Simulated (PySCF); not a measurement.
Screening by computed properties: pick the candidate that meets the target.

Each SMILES stands for a single optimised conformer of the isolated species, non-relativistic unless stated. Electronic properties by PySCF.

The conformers computed, where there is a choice (atom-mapped SMILES and torsion angles):
- `[CH2:1]=[C:2]([CH3:3])[P@H+:4]1[CH:5]=[CH:6][C@@H:7]([CH3:8])[CH:9]=[CH:10]1`: C1–C2–P4–C5 125°
- `[CH3:1][CH2:2][C:3]1=[CH:4][CH2:5][CH2:6][CH:7]=[C:8]1[C:9]#[N:10]`: C1–C2–C3–C4 -107°
- `[CH:1]#[C:2][CH2:3][P@+:4]([CH3:5])([C:6]#[C:7][CH3:8])[CH2:9][CH3:10]`: C2–C3–P4–C5 -63°, C3–P4–C9–C10 59°
- `[CH3:1][C:2](=[O:3])[C@@H:4]1[CH2:5][Si@@H:6]([CH3:7])[SiH2:8]1`: C1–C2–C4–C5 -150°
- `[CH3:1][CH2:2][O:3][SiH2:4][C:5]([CH3:6])=[C:7]([F:8])[F:9]`: C1–C2–O3–Si4 60°, C2–O3–Si4–C5 175°, O3–Si4–C5–C6 0°
- `[NH2:1][C:2](=[S:3])[c:4]1[cH:5][cH:6][cH:7][n:8][cH:9]1`: N1–C2–C4–C5 155°, H–N1–C2–S3 175°, H–N1–C2–S3 1°
- `[CH:1](=[C:2]1[CH2:3][CH2:4][CH2:5]1)[n:6]1[cH:7][cH:8][cH:9][cH:10]1`: C2–C1–N6–C7 0°

Task: Wanted: HOMO energy above -6.9 eV (PBE0/pcSseg-1) and smallest rotational constant above 0.56 GHz (GFN2-xTB), at GFN2-xTB geometries. Which candidate meets both?
A. `C#CC[P@+](C)(C#CC)CC`
B. `CCC1=CCCC=C1C#N`
C. `CCO[SiH2]C(C)=C(F)F`
D. `C=C(C)[P@H+]1C=C[C@@H](C)C=C1`
E. `[SiH2]1[Si@H](C)C[C@H]1C(C)=O`

Result: B. Computed values:
```
                      species  HOMO energy  smallest rotational constant
C=C(C)[P@H+]1C=C[C@@H](C)C=C1    -12.14 eV                     0.720 GHz
         C#CC[P@+](C)(C#CC)CC    -11.79 eV                     0.590 GHz
          CCO[SiH2]C(C)=C(F)F     -7.25 eV                     0.537 GHz
[SiH2]1[Si@H](C)C[C@H]1C(C)=O     -6.99 eV                     0.878 GHz
              CCC1=CCCC=C1C#N     -6.72 eV                     0.826 GHz
```

Task: Wanted: HOMO–LUMO gap above 4.7 eV (PBE0/pcSseg-1) and dipole moment below 2 D (PBE0/pcSseg-1), at GFN2-xTB geometries. Which candidate meets both?
A. `n1cccc(c1)C(=S)N`
B. `C1=CN(C=C2CCC2)C=C1`
C. `CC(=O)[C@@H]1C[Si@@H](C)[SiH2]1`
D. `C1(C#N)C(=CCCC=1)CC`

Result: B. Computed values:
| species | HOMO–LUMO gap | dipole moment |
| --- | --- | --- |
| n1cccc(c1)C(=S)N | 4.29 eV | 2.52 D |
| C1(C#N)C(=CCCC=1)CC | 5.06 eV | 4.56 D |
| C1=CN(C=C2CCC2)C=C1 | 5.90 eV | 1.84 D |
| CC(=O)[C@@H]1C[Si@@H](C)[SiH2]1 | 6.47 eV | 2.20 D |

Cost: 7 timed runs behind this (PBE0/pcSseg-1 NMR shielding; inputs of 15 to 24 atoms) took 30 s to 1.7 min of wall time each (median 68 s), on one thread of Arm Neoverse N1 (where recorded). Some hosts were shared with other jobs, which can slow a run.
